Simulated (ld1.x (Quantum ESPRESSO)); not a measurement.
**Logarithmic derivatives: neptunium (Np), PAW**

Np, PAW, made with ld1.x (Quantum ESPRESSO) 7.5 (PBE, scalar-relativistic). Core [Xe] 4f14 5d10, reference 5f3 6s2 6p6 6d2 7s2 7p0. Waves: 6s (bound): rcut 1.80, rcutus 2.40 bohr; 7s (bound): rcut 1.80, rcutus 2.40 bohr; 6p (bound): rcut 2.25, rcutus 3.00 bohr; 7p (bound, empty): rcut 2.25, rcutus 3.00 bohr; 6d (bound): rcut 4.05, rcutus 4.35 bohr; 6d channel at 0.2 Ry: rcut 4.05, rcutus 4.35 bohr; 5f (bound): rcut 1.55, rcutus 1.65 bohr; 5f channel at 0.35 Ry: rcut 1.55, rcutus 1.65 bohr. Local part: all-electron potential smoothed inside 3.20 bohr (lloc = -2). Core correction: Bessel-smoothed model core inside 1.50 bohr. Augmentation charge: BESSEL, radius 1.65 bohr.

The phase is arctan(r·u′/u) with u = r·R(r), unwrapped; energies in Ry, scanned from -6 to 5 Ry. A pole is an energy at which the radial function vanishes at the test radius. The pseudo phase is shifted by a multiple of π to meet the all-electron one at the reference energy, and phase errors are pseudo minus all-electron; the curves can meet again beyond the range given. Levels narrower than the energy grid can be missing from the lists of poles. n/a: not evaluated, since a narrow level or a reset projector energy made the automatic matching unsafe.

Question: For each channel, where are the poles, and over which energies does the pseudopotential scatter like the atom?

Answer:

```csv
channel,radius (bohr),reference energy (Ry),"poles, all-electron","poles, pseudo",unbroken range about the reference energy with phases within 0.05 rad,phase error 1 Ry above the reference energy (rad)
s,4.71,-0.34,"-0.01, 2.60","-0.01, 2.59",below 4.1,+0.000
p,4.71,-0.09,"-1.91, 0.68, 3.59","-1.91, 0.68, 3.44",below 1.7,-0.001
d,4.71,-0.23,"-0.11, 1.86","-0.11, 1.63, 4.98",below 0.7,-0.095
f,4.71,-0.55,"1.35, 3.76","1.35, 3.91",n/a,n/a
```

Phases in the d channel:

```tsv
E (Ry)	all-electron	pseudo
-6.00	1.484	1.483
-5.74	1.482	1.481
-5.48	1.479	1.479
-5.22	1.477	1.477
-4.96	1.475	1.474
-4.70	1.472	1.472
-4.44	1.469	1.469
-4.18	1.466	1.466
-3.92	1.462	1.462
-3.66	1.458	1.458
-3.40	1.454	1.454
-3.14	1.449	1.449
-2.88	1.444	1.443
-2.62	1.437	1.437
-2.36	1.430	1.429
-2.10	1.421	1.420
-1.84	1.410	1.409
-1.58	1.396	1.395
-1.32	1.377	1.377
-1.06	1.351	1.350
-0.80	1.306	1.305
-0.54	1.199	1.198
-0.28	-0.217	-0.218
-0.02	-1.678	-1.678
0.24	-1.861	-1.861
0.50	-2.154	-2.160
0.76	-3.352	-3.445
1.02	-4.322	-4.376
1.28	-4.548	-4.589
1.54	-4.643	-4.687
1.80	-4.702	-4.758
2.06	-4.748	-4.832
2.32	-4.793	-4.949
2.58	-4.849	-5.278
2.84	-4.942	-6.813
3.10	-5.190	-7.503
3.36	-6.524	-7.661
3.62	-7.481	-7.731
3.88	-7.668	-7.771
4.14	-7.743	-7.798
4.40	-7.787	-7.819
4.66	-7.816	-7.836
4.92	-7.839	-7.851
```

The run behind this took 1.8 s of wall time on one thread (processor not recorded).
